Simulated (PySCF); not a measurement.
Complete the table, then read it.

| no. | species (SMILES) | atoms | electrons | dipole moment (D) | HOMO energy (eV) | LUMO energy (eV) | smallest rotational constant (GHz) |
| --- | --- | --- | --- | --- | --- | --- | --- |
| 1 | CC(C)C1=CC(=O)CC1 | 21 | 68 | ? | -6.90 | -1.11 | 0.868 |
| 2 | C=C[C@](C)(N)C[SiH2]CC#N | 24 | 84 | 6.60 | -7.44 | ? | 0.576 |
| 3 | CCOC1=CCC=CC1 | 21 | 68 | 0.96 | -6.20 | ? | 0.753 |
| 4 | C/C=C/[Si@@H]1C[C@@H](C)[SiH2]N1 | 24 | 86 | 1.10 | -7.02 | ? | 0.638 |
| 5 | C=CCN[Si@H]1C[Si@@H](C)C1 | 24 | 86 | 0.98 | -6.71 | 0.25 | ? |
| 6 | C=CC(=C)C(=C)OCC | 21 | 68 | ? | -6.41 | -0.99 | 0.705 |

Levels: PBE0/pcSseg-1 for dipole moment, HOMO energy and LUMO energy; GFN2-xTB for smallest rotational constant. Geometries: GFN2-xTB. All species are isolated and taken at one optimised geometry, non-relativistic unless stated; the electronic structure was computed with PySCF and density fitting.

The conformers computed, where there is a choice (atom-mapped SMILES and torsion angles):
- `[CH3:1][CH:2]([CH3:3])[C:4]1=[CH:5][C:6](=[O:7])[CH2:8][CH2:9]1`: C1–C2–C4–C5 -22°
- `[CH3:1][CH2:2][O:3][C:4]1=[CH:5][CH2:6][CH:7]=[CH:8][CH2:9]1`: C1–C2–O3–C4 180°, C2–O3–C4–C5 0°
- `[CH2:1]=[CH:2][CH2:3][NH:4][Si@H:5]1[CH2:6][Si@@H:7]([CH3:8])[CH2:9]1`: C1–C2–C3–N4 -125°, C2–C3–N4–Si5 -81°, C3–N4–Si5–C6 -166°
- `[CH2:1]=[CH:2][C:3](=[CH2:4])[C:5](=[CH2:6])[O:7][CH2:8][CH3:9]`: C1–C2–C3–C4 -33°, C2–C3–C5–C6 -26°, C3–C5–O7–C8 178°, C5–O7–C8–C9 -178°

The conformers of `C=C[C@](C)(N)C[SiH2]CC#N` and `C/C=C/[Si@@H]1C[C@@H](C)[SiH2]N1` aren't listed.

Problem. Row 1: the dipole moment?

Solution. 4.48 D.

Problem. What is the LUMO energy in row 2?

Solution. 0.00 eV.

Problem. Row 3: the LUMO energy?

Solution. 0.73 eV.

Problem. Row 4: the LUMO energy?

Solution. -0.07 eV.

Problem. What is the smallest rotational constant in row 5?

Solution. 0.471 GHz.

Problem. What is the dipole moment in row 6?

Solution. 1.04 D.

Problem. In the completed table, which rows hold the lowest and the highest dipole moment, and what is the mean?

Solution. Row 3 the lowest (0.96 D), row 2 the highest (6.60 D); the mean over the 6 rows is 2.53 D.

Problem. In the completed table, which rows hold the lowest and the highest HOMO energy, and what is the mean?

Solution. Row 2 the lowest (-7.44 eV), row 3 the highest (-6.20 eV); the mean over the 6 rows is -6.78 eV.

Problem. What is the HOMO–LUMO gap, row by row?

Solution. row 1: 5.79, row 2: 7.44, row 3: 6.93, row 4: 6.95, row 5: 6.96, row 6: 5.42 eV.

Run times: 6 timed runs behind this (PBE0/pcSseg-1 NMR shielding; inputs of 21 to 24 atoms) took 37 s to 2.3 min of wall time each (median 59 s), on one thread of various Arm Neoverse and Intel Xeon processors (where recorded). Some hosts were shared, so the times are rough.
